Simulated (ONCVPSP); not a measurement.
## Building the ONCV potential for bismuth (LDA (Perdew-Zunger), fully relativistic).

| Property | Result |
| --- | --- |
| Element | Bi (Z = 83) |
| Generator | ONCVPSP 4.0.1 |
| Type | optimised norm-conserving Vanderbilt (ONCV) |
| Functional | LDA (Perdew-Zunger) |
| Relativity | fully relativistic |
| Frozen core | [Xe] 4f14 5d10 |
| Valence charge | 5 |
| Reference configuration | 6s2 6p1 (charge +2) |
| Partial waves | 6s: rc 1.50 bohr, ncon 4, nbas 7, qcut 3.5 1/bohr, 2 projectors, debl 1.5 Ha; 6p: rc 1.75 bohr, ncon 3, nbas 8, qcut 4.9 1/bohr, 3 projectors, debl 4 Ha |
| Local potential | polynomial inside 1.05 bohr (lpopt 5, dvloc0 1 Ha) |
| Core correction | Teter function, fcfact 5.75, rcfact 1.65 |

Open shells are filled in proportion to 2j + 1.

**Question.** Does the generator finish with these settings?

**Answer.** No. ONCVPSP 4.0.1 stopped with "optimize: ERROR ps0norm > uunorm, code will stop": the continuity conditions at rc already need more norm inside rc than the all-electron wave has, so norm conservation cannot be met. It happened in the s channel.

Timing: the ONCVPSP run behind this lasted 0.26 s of wall time on one thread (processor not recorded).
